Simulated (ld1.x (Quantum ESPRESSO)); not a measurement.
**polonium (Po), TM: configuration errors across variants**

polonium, norm-conserving Troullier–Martins (Kleinman–Bylander form), made with ld1.x (Quantum ESPRESSO) 7.5 (PBE, fully relativistic). Core [Xe] 4f14 5d10, reference 6s2 6p4. Waves: 6s (bound): rc 1.55 bohr; 6p (bound): rc 1.65 bohr; 6d channel at 0.4 Ry: rc 1.75 bohr. Local part: all-electron potential smoothed inside 1.55 bohr (lloc = -2). Core correction: none.

Open shells are filled in proportion to 2j + 1 (rel_dist='average').

All-electron excitation energies from the reference (eV): (1) 6s2 6p3 9.386; (2) 6s2 6p2 26.583; (3) 6s2 6p1 52.331; (4) 6s2 6p3.5 3.772; (5) 6s2 6p0 87.214; (6) 6s1 6p4 21.251; (7) 6s1 6p5 11.170.

Tests that are not counted but printed errors over 1 eV. “core correction a·sin(br)/r model core inside 1.78 bohr”: 6s2 6p0 (solver errors, printed error -13.3 eV).

1 further variants failed, have other tests or too few solved ones, and are left out.

A true bound ghost makes a file unfit for plane-wave use even where its test errors are small: the radial tests pick states by their node count and pass the ghost by. Where a test does run into it, the solver fails or the error is huge.

The file “local potential the p channel” misses its own reference levels by 2.1 eV.

Errors AE − PS in meV (a dash: test not solved or not reliable):

| change | (1) | (2) | (3) | (4) | (5) | (6) | (7) | bound ghosts |
| --- | --- | --- | --- | --- | --- | --- | --- | --- |
| base | +19 | +140 | +494 | +3.7 | +1344 | +171 | +88 | d3/2, d5/2, s |
| wave 6d channel at 0.4 Ry: rc 1.75 bohr becomes 6d channel at 0.4 Ry: rc 2.64 bohr | +19 | +140 | +494 | +3.7 | +1344 | +171 | +88 | s |
| wave 6d channel at 0.4 Ry: rc 1.75 bohr becomes 6d channel at 0.86 Ry: rc 1.75 bohr | +19 | +140 | +494 | +3.7 | +1344 | +171 | +88 | d3/2, d5/2, s |
| local potential all-electron potential smoothed inside 1.54 bohr (lloc = -2) | +19 | +140 | +494 | +3.7 | +1344 | +171 | +88 | d3/2, d5/2, s |
| core correction a·sin(br)/r model core inside 1.78 bohr | +6.6 | +29 | +68 | +1.5 | – | +17 | -1.9 | d3/2, d5/2, s |
| local potential the p channel | +537 | +1288 | +2305 | +244 | +3712 | +66 | -438 | s, d3/2, d5/2 |

Problem. Give the same row for: all radii scaled by about 1.10 (s 1.70, p 1.82, d 1.92 bohr); local potential all-electron potential smoothed inside 1.70 bohr (lloc = -2).

Solution. +5.0, +20, +48, +1.2, +123, +49, +29; bound ghosts: d3/2, d5/2.

Run times: 7 timed runs behind this took 3.5 to 5.6 s of wall time each (median 3.8 s), on one thread (processor not recorded).
